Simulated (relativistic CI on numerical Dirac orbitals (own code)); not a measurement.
No76+: sensitivity of the levels to the model

Base calculation: Dirac-Coulomb-Breit CI, orbitals from a KLI potential per configuration, model QED (radiative potential, 1s self-energy scaled to tabulated hydrogen-like ionisation energies), unscaled Slater integrals.

CI space (outside the closed core [Ne]): 3s2 3p6 3d8, 3s2 3p5 3d9, 3s2 3p4 3d10, 3s 3p6 3d9, 3p6 3d10, 3s 3p5 3d10, 3s2 3p6 3d7 4s, 3s2 3p6 3d7 4p, 3s2 3p4 3d9 4s, 3s2 3p6 3d7 4d, 3s2 3p5 3d8 4s, 3s2 3p6 3d7 4f, 3s2 3p4 3d9 4p, 3s2 3p6 3d6 4s2, 3s2 3p4 3d9 4d, 3s2 3p5 3d8 4p, 3s 3p5 3d9 4s, 3s2 3p6 3d6 4s 4p, 3s2 3p5 3d8 4d, 3s 3p5 3d9 4p, 3s2 3p6 3d6 4s 4d, 3s2 3p6 3d7 5s, 3s2 3p5 3d8 4f, 3s2 3p6 3d6 4p2, 3s 3p6 3d8 4s, 3s2 3p5 3d7 4s2, 3s2 3p6 3d7 5p, 3s 3p5 3d9 4d, 3s2 3p6 3d6 4p 4d, 3s2 3p6 3d7 5d, 3s2 3p5 3d7 4s 4p, 3p6 3d9 4s, 3s2 3p6 3d7 5f, 3s 3p6 3d8 4p, 3s2 3p6 3d7 5g, 3p6 3d9 4p. Levels of other configurations are missing.

Variants: (1) valence Slater integrals scaled by 0.9; (2) only the first 3 configurations. Shifts of the energy above 3s2 3p6 3d8 3F_4, in eV, for the lowest level and the first level of each name with at least 55 % of one term (blank where a level changes its place among those of its configuration and J or its character, or is not in the variant):

```
              Level     Base   Δ(1)   Δ(2)
   3s2 3p6 3d8 3F_4     0.00   0.00   0.00
   3s2 3p6 3d8 1S_0    47.43  -4.07  -0.13
   3s2 3p6 3d8 3F_3   307.72  +0.45  -0.19
   3s2 3p6 3d8 1G_4   328.36  -1.85  -0.08
   3s2 3p6 3d8 3P_1   331.92  -1.66  -0.15
   3s2 3p6 3d8 3F_2   626.31  -0.15  -0.24
   3s2 3p6 3d8 3P_0   664.44  -3.65  -0.35
  3s2 3p5 3d9 3F°_4   871.36  +2.36  -0.61
  3s2 3p5 3d9 3D°_3   911.14  -1.39  +0.24
  3s2 3p5 3d9 1P°_1   928.42  -2.91  +1.06
  3s2 3p5 3d9 3P°_0  1214.70  -1.09  +0.09
  3s2 3p4 3d10 3P_2  1791.05  -0.34  +1.10
  3s2 3p4 3d10 1S_0  1823.33  -3.51  +1.28
  3s2 3p5 3d9 3F°_2  2808.45  +0.37  -0.49
    3s 3p6 3d9 3D_3  2922.78  +0.25       
    3s 3p6 3d9 3D_1  3235.90  +0.22       
  3s2 3p4 3d10 3P_1  3412.58  +0.45  +1.02
  3s2 3p4 3d10 1D_2  3433.61  -2.54  -7.19
3s2 3p6 3d7 4s 5F_4  3792.70  +1.55       
  3s 3p5 3d10 3P°_2  3797.96  +0.89       
3s2 3p6 3d7 4s 3H_6  3812.71  -1.02       
3s2 3p6 3d7 4s 1H_5  3816.18  -1.29
```

At this charge energies of transitions that change n are usually good to better than 1 %, and those within a shell (Δn = 0) to a few per cent.

Ionisation energy from the two ground configurations alone: base 10058.3 eV. The NIST ASD value (theoretical) is 10060 eV.

LS names give the leading component of a level, which can be under half, so a name can repeat, a term be missing and a line seem to break the LS rules.

Cost: 3 timed runs behind this took 0.12 to 11 s of wall time each, on one thread (processor not recorded).
